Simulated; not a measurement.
Reaction (redistribution): `[SiH3]BCS[SiH3]` + `N[SiH2]OC[SiH3]` → `[SiH3]BOC[SiH3]` + `N[SiH2]CS[SiH3]`

Computed with an electronic-structure code on PBE0-D4/def2-TZVP structures; ΔE is electronic, products minus reactants. CBS: MP2 limit from def2 TZ/QZ plus the TZ coupled-cluster correction, frozen cores. Functionals use def2-TZVPP. B3LYP here is the variant with VWN-RPA as its local correlation; programs differ in this. Each species was taken in one conformer, which may not be the lowest.

| level | ΔE (kJ/mol) | difference from CCSD(T)/CBS |
| --- | --- | --- |
| PBE-D4 | -41.7 | -10.3 |
| r2SCAN-D4 | -32.9 | -1.5 |
| PBE0-D4 | -36.2 | -4.8 |
| B3LYP-D4 | -32.6 | -1.2 |
| ωB97X-V | -30.6 | 0.8 |
| ωB97M-V | -32.3 | -0.9 |
| B2PLYP | -31.1 | 0.3 |
| PBE | -40.7 | -9.3 |
| r2SCAN | -32.7 | -1.3 |
| PBE0 | -35.4 | -4.0 |
| B3LYP | -31.1 | 0.3 |
| HF/def2-TZVPP | -13.6 | 17.8 |
| MP2/def2-TZVPP | -31.5 | -0.1 |
| SCS-MP2/def2-TZVPP | -29.6 | 1.8 |
| CCSD/def2-TZVPP | -29.4 | 2.0 |
| CCSD(T)/def2-TZVPP | -33.4 | -2.0 |
| HF/def2-QZVPP | -13.0 | 18.4 |
| MP2/def2-QZVPP | -30.1 | 1.3 |
| SCS-MP2/def2-QZVPP | -28.2 | 3.2 |
| HF/CBS(def2) | -12.9 | 18.5 |
| MP2/CBS(def2) | -29.5 | 1.9 |
| CCSD/CBS(def2) | -27.3 | 4.1 |
| CCSD(T)/CBS | -31.4 | 0 |

Largest T1 diagnostic among the species: 0.015.

In def2-TZVPP, CCSD(T) changes the Hartree–Fock value by −19.7 kJ/mol (the triples alone add −4.0 kJ/mol) and MP2 changes it by −17.9 kJ/mol. From PBE to PBE0 (25 % exact exchange), in def2-TZVPP and without D4, ΔE moves by +5.2 kJ/mol.

CCSD(T)/CBS has its own doubt, a few kJ/mol and more with outer-core shells, so smaller differences from it don't rank the levels.

Wall times of runs on species here (14 atoms): PBE-D4/def2-TZVPP single point (4 runs), 2.3 to 4.1 s each on 2 to 4 threads, plus one NVIDIA H100 GPU for one of the runs; CCSD(T)/def2-TZVPP single point (4 runs), 3.8 s to 18 min each on 2 to 4 threads, plus one NVIDIA H100 GPU for one of the runs. They ran on various AMD EPYC and Arm Neoverse processors. The hosts and some GPUs were shared, so the times are rough. The program was a development build.
